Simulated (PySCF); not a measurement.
Predicted spectroscopic data

[PySCF: σ from GIAO-PBE0/pcSseg-1; geometry from GFN2-xTB; in vacuum; rapidly exchanging positions averaged; non-relativistic Hamiltonian; a single conformation]

Referencing at the same level of theory: ¹H and ¹³C against TMS. Splittings of carbon signals by F and P are missing where no couplings were computed. Where no couplings were computed, multiplicities follow the n + 1 count of equivalent neighbours, and m marks all less simple cases (inequivalent or close neighbours, rings, F or P nearby). Shifts are as computed. Against solution values, carbons near 30 ppm lie about +3 ppm off and those near 130 ppm about +5 ppm; carbons on Cl a further +6 ppm. Of 1211 compounds with measured shifts, 218 miss one by over three times the rms of a fit or turn the order of signals round; such compounds aren't used in these exercises. Carbons bonded to Cl come out too deshielded.

**1.** `CC(=O)C1=C(Cl)N(C)N=C1`, C6H7ClN2O. ¹H NMR (400 MHz, computed): δ 8.10 (s, 1H), 3.96 (s, 3H), 2.52 (s, 3H). ¹³C{¹H} NMR (computed): δ 192.6 (C), 144.2 (CH), 138.2 (C), 126.3 (C), 38.5 (CH3), 32.7 (CH3).

**2.** SMILES CC(=O)P1C=CC(C)C=C1, C8H11OP. ¹H NMR (400 MHz, computed): δ 6.88 (m, 2H), 6.73 (m, 2H), 3.12 (m, 1H), 2.47 (m, 3H), 0.91 (d, 3H). ¹³C{¹H} NMR (computed): δ 223.9, 142.9, 131.7, 37.7, 33.9, 19.3.

Of two timed runs behind this (PBE0/pcSseg-1 NMR shielding; inputs of 17 to 21 atoms), the shorter took 48 s of wall time and the longer 2.8 min, on one thread (processor not recorded).
